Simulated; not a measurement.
input.yaml

```yaml
crystal:
  periodic: [false, false, false]
  atoms:
    - { symbol: Si, position_ang: [0.296955, 1.595161, -0.068596] }
    - { symbol: C, position_ang: [-0.065807, -0.083688, -0.257914] }
    - { symbol: B, position_ang: [0.04465, -1.522845, -0.347486] }
    - { symbol: S, position_ang: [0.118291, -3.154989, -0.450266] }
    - { symbol: H, position_ang: [-0.950323, 2.470872, -0.065478] }
    - { symbol: H, position_ang: [0.556243, 0.695478, 1.189751] }
magnetization:
  spin_polarized: true
  initial_magnetization: 1
basis:
  gaussian: { orbitals: def2-SVP }
hamiltonian:
  xc: lda
md:
  timestep: 0.5
  n_steps: 200
  ensemble: nve
  temperature: 300.0
  initial_velocities: maxwell_boltzmann
  seed: 7601
```

Launched with:

```bash
$ dft run input.yaml --threads 2 --pin off --max-ram 3072MiB --backend cpu --events-out ev --progress --plain --runs-dir out
```

Hardware: 2 threads of Intel(R) Xeon(R) Platinum 8488C (Sapphire Rapids), with other jobs on the host.

Roughly how long does this run take, and how much memory?

100 s, with a peak of 0.16 GiB, for 201 ionic steps.
